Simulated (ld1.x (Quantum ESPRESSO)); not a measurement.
## Tm (Z = 69): PAW pseudisation with LDA (PZ), scalar-relativistic reference atom.

| Item | Value |
| --- | --- |
| Element | Tm (Z = 69) |
| Generator | ld1.x (Quantum ESPRESSO) 7.5 |
| Type | PAW |
| Functional | LDA (PZ) |
| Relativity | scalar-relativistic |
| Frozen core | [Kr] 4d10 |
| Valence charge | 23 |
| Reference configuration | 4f13 5s2 5p6 5d0 6s2 6p0 |
| Partial waves | 5s (bound): rcut 1.75, rcutus 2.10 bohr; 6s (bound): rcut 1.75, rcutus 2.10 bohr; 5p (bound): rcut 2.10, rcutus 2.80 bohr; 6p (bound, empty): rcut 2.10, rcutus 2.80 bohr; 5d (bound, empty): rcut 2.55, rcutus 2.80 bohr; 5d channel at 0.4 Ry: rcut 2.55, rcutus 2.80 bohr; 4f (bound): rcut 1.00, rcutus 1.30 bohr; 4f channel at 4.5 Ry: rcut 1.00, rcutus 1.30 bohr |
| Local potential | all-electron potential smoothed inside 2.30 bohr (lloc = -1) |
| Core correction | Bessel-smoothed model core, default radius (core density twice the valence density) |
| Augmentation charge | PSQ, radius 1.05 bohr |

All-electron outer shells of the reference configuration (LDA (PZ), scalar-relativistic, ld1.x):

| shell | level (eV) | outermost node (bohr) | outermost maximum (bohr) |
| --- | --- | --- | --- |
| 4p | -325.67 | 0.26 | 0.49 |
| 4d | -171.45 | 0.24 | 0.50 |
| 5s | -53.54 | 0.59 | 1.10 |
| 5p | -27.05 | 0.64 | 1.26 |
| 6s | -4.04 | 1.49 | 3.25 |
| 4f | -3.31 | – | 0.49 |
| 6p | -1.17 | 1.84 | 4.67 |
| 5d | -0.95 | 0.72 | 2.12 |

(1) Is the overlap operator S = 1 + Σ q|β⟩⟨β| positive definite (Bessel basis up to 400 Ry)?

Results:

(1) No: its lowest eigenvalue is -9.394, in the p channel, so the generalised eigenproblem breaks down once the basis is large enough.

Its largest configuration-test error is -216 meV (4f13 5s2 5p5 5d0 6s2 6p0). Test run stopped at test 7 of 9 (negative rho), 1 before it not solved. Not counted: 4f12 5s2 5p6 5d0 6s0 6p0 (solver errors, printed error -5387 eV).

The ghost test of this file was not conclusive. Its overlap operator is not positive definite in a basis up to 400 Ry (lowest eigenvalue s -0.08, p -9.39), so the file is unfit for use: the generalised eigenproblem breaks down once the basis is large enough, and its test numbers describe a broken file.

Run time: the run behind this needed 4.3 s (wall time) on one thread (processor not recorded).
